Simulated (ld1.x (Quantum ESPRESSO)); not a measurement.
## PBEsol TM dataset for sulfur (S), scalar-relativistic all-electron reference.

```
Element                 : sulfur
Generator               : ld1.x (Quantum ESPRESSO) 7.5
Type                    : norm-conserving Troullier–Martins (Kleinman–Bylander form)
Functional              : PBEsol
Relativity              : scalar-relativistic
Frozen core             : [Ne]
Valence charge          : 6
Reference configuration : 3s2 3p4
Partial waves           : 3s (bound): rc 1.50 bohr; 3p (bound): rc 1.15 bohr
Local potential         : the p channel
Core correction         : Bessel-smoothed model core, default radius (core density twice the valence density)
```

Results:

* Cutoffs needed: 80 Ry and 160 Ry (the cutoffs (Ry, on a coarse ladder) from which the occupation-weighted sum of valence levels, in a spherical-Bessel basis at the reference potential, stays within 10 and 1 mRy of its value at 400 Ry)
* Ghost test: no extra level below or beside the all-electron valence levels (s, p, d, f tested) (spherical-Bessel basis up to 400 Ry, 20 bohr box)
* Largest excitation error: +148 meV (all-electron minus pseudo) for 3s2 3p0, out of 7 test configurations

Generation and tests took about 2.3 s on one core of a shared server CPU.
